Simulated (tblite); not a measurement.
Species: C7H13NSi.
Atom-mapped SMILES: `[CH2:1]=[C:2]([SiH2:3]/[N:4]=[CH:5]\[CH3:6])[CH:7]1[CH2:8][CH2:9]1` (hydrogens: H10, H11 on C1; H12, H13 on Si3; H14 on C5; H15, H16, H17 on C6; H18 on C7; H19, H20 on C8; H21, H22 on C9)

Computed with GFN2-xTB (tblite), gas phase: L-BFGS steps from a force-field or distance-geometry start until the largest atomic force falls under 0.01 eV/Å.

The end geometry, which sets the zero of energy:
```
atom  x, y, z in Å
C1      0.2566   -1.9983    0.0658
C2      0.7723   -0.7742    0.0009
Si3    -0.3285    0.7271   -0.3280
N4     -1.7291    0.0866   -1.0834
C5     -2.9459    0.0078   -0.8179
C6     -3.6595    0.5142    0.3916
C7      2.2198   -0.5837    0.2125
C8      3.0240    0.3183   -0.6870
C9      2.7869    0.7077    0.7338
H10     0.8624   -2.8700    0.2701
H11    -0.7918   -2.1795   -0.0980
H12    -0.4761    1.4835    0.9327
H13     0.1780    1.6293   -1.3647
H14    -3.5896   -0.4904   -1.5490
H15    -4.1582   -0.3143    0.8929
H16    -2.9654    0.9916    1.0762
H17    -4.4258    1.2268    0.0893
H18     2.7299   -1.4864    0.5368
H19     2.5000    0.8594   -1.4583
H20     4.0114   -0.0090   -0.9773
H21     3.6120    0.6521    1.4287
H22     2.1064    1.5206    0.9297
```

Question: These geometries come from the run, each turned onto the end geometry. Order them by energy, lowest first.
A.
```
atom  x, y, z in Å
C1      0.3220   -2.0618   -0.0470
C2      0.7917   -0.8187    0.0010
Si3    -0.3525    0.6637   -0.2489
N4     -1.7435    0.0449   -1.0425
C5     -2.9712    0.0470   -0.8140
C6     -3.6746    0.6094    0.3795
C7      2.2256   -0.5857    0.2680
C8      3.0368    0.2700   -0.6727
C9      2.7536    0.7495    0.7108
H10     0.9478   -2.9291    0.1118
H11    -0.7110   -2.2619   -0.2725
H12    -0.5255    1.3376    1.0524
H13     0.1453    1.6264   -1.2322
H14    -3.6237   -0.4245   -1.5556
H15    -3.8545   -0.1929    1.0950
H16    -3.0601    1.3660    0.8575
H17    -4.6364    1.0290    0.0963
H18     2.7400   -1.4570    0.6639
H19     2.5201    0.7372   -1.4953
H20     4.0369   -0.0569   -0.9132
H21     3.5638    0.7624    1.4243
H22     2.0592    1.5644    0.8308
```
B.
```
atom  x, y, z in Å
C1      0.3774   -2.0893    0.2469
C2      0.8226   -0.8474    0.0757
Si3    -0.3865    0.5914   -0.1116
N4     -1.7287   -0.1049   -0.9274
C5     -2.9724   -0.0251   -0.8548
C6     -3.7724    0.7477    0.1446
C7      2.2804   -0.6229    0.0387
C8      2.9220    0.5065   -0.7213
C9      2.9163    0.5282    0.7710
H10     1.0477   -2.9320    0.3512
H11    -0.6734   -2.3203    0.2748
H12    -0.5991    1.2298    1.2008
H13     0.0741    1.6209   -1.0482
H14    -3.5485   -0.5904   -1.5904
H15    -3.6607    0.2832    1.1227
H16    -3.3913    1.7635    0.2122
H17    -4.8259    0.7691   -0.1144
H18     2.8432   -1.5524    0.0411
H19     2.2923    1.1987   -1.2550
H20     3.8570    0.2967   -1.2215
H21     3.8483    0.3436    1.2832
H22     2.2675    1.2246    1.2789
```
C.
```
atom  x, y, z in Å
C1      0.3720   -2.0970    0.4437
C2      0.7927   -0.9003    0.0403
Si3    -0.4407    0.5009   -0.2223
N4     -1.7265   -0.1617   -1.1759
C5     -2.9579   -0.0220   -0.9974
C6     -3.5570    0.7829    0.1086
C7      2.2410   -0.6328   -0.0704
C8      2.8090    0.6117   -0.6922
C9      2.8611    0.4459    0.7837
H10     1.0476   -2.9136    0.6624
H11    -0.6744   -2.3259    0.5799
H12    -0.8072    0.9772    1.1339
H13    -0.0278    1.6839   -0.9948
H14    -3.6290   -0.5287   -1.6928
H15    -3.3550    0.2833    1.0558
H16    -3.0626    1.7519    0.1397
H17    -4.6261    0.9311    0.0110
H18     2.8357   -1.5291   -0.2191
H19     2.1470    1.3470   -1.1107
H20     3.7346    0.5171   -1.2347
H21     3.8044    0.2479    1.2605
H22     2.2090    1.0497    1.3880
```
D.
```
atom  x, y, z in Å
C1      0.2775   -2.0116    0.0302
C2      0.7790   -0.7807   -0.0189
Si3    -0.3360    0.7179   -0.3054
N4     -1.7374    0.0784   -1.0607
C5     -2.9566    0.0118   -0.8027
C6     -3.6832    0.5472    0.3878
C7      2.2233   -0.5838    0.2076
C8      3.0518    0.3043   -0.6848
C9      2.7813    0.7118    0.7255
H10     0.8971   -2.8776    0.2205
H11    -0.7701   -2.2004   -0.1316
H12    -0.4835    1.4256    0.9833
H13     0.1505    1.6465   -1.3274
H14    -3.5969   -0.4977   -1.5294
H15    -4.0878   -0.2810    0.9684
H16    -3.0213    1.1368    1.0142
H17    -4.5217    1.1575    0.0564
H18     2.7289   -1.4817    0.5512
H19     2.5577    0.8371   -1.4817
H20     4.0467   -0.0332   -0.9383
H21     3.5925    0.6640    1.4367
H22     2.0983    1.5282    0.8965
```
E.
```
atom  x, y, z in Å
C1      0.2918   -2.0226    0.0080
C2      0.7890   -0.7894   -0.0115
Si3    -0.3414    0.7030   -0.2770
N4     -1.7396    0.0615   -1.0377
C5     -2.9643    0.0181   -0.8016
C6     -3.6949    0.5774    0.3746
C7      2.2342   -0.5918    0.2179
C8      3.0566    0.2926   -0.6835
C9      2.7819    0.7146    0.7209
H10     0.9159   -2.8907    0.1655
H11    -0.7539   -2.2202   -0.1552
H12    -0.4970    1.4114    1.0108
H13     0.1443    1.6539   -1.2811
H14    -3.5994   -0.5017   -1.5252
H15    -4.0101   -0.2489    1.0135
H16    -3.0554    1.2443    0.9466
H17    -4.5902    1.1055    0.0492
H18     2.7417   -1.4874    0.5682
H19     2.5526    0.8141   -1.4811
H20     4.0541   -0.0356   -0.9364
H21     3.5864    0.6860    1.4408
H22     2.0874    1.5251    0.8719
```

Answer: D (0.005 eV), E (0.009 eV), A (0.019 eV), B (0.075 eV), C (0.182 eV).

In the order of the answer:

```
step  E above end (eV)  largest force (eV/Å)  rms force component (eV/Å)  rms distance from end (Å)  rms bond change (Å)  bond most changed (Å)
 130             0.005                  0.04                       0.014                      0.063                0.000           C5–C6 +0.001
 125             0.009                  0.05                       0.016                      0.107                0.001          C6–H15 +0.002
 113             0.019                  0.06                       0.019                      0.178                0.001          C6–H17 -0.002
  47             0.075                  0.08                       0.026                      0.457                0.002          C6–H17 -0.004
  13             0.182                  0.21                       0.077                      0.560                0.005          Si3–N4 +0.017
```

What follows is the cost of the whole relaxation. Hardware: an Intel Xeon at 2.50 GHz with one thread, shared host with 64 logical CPUs at a one-minute load of 63. Cost: 4.5 s of wall time.
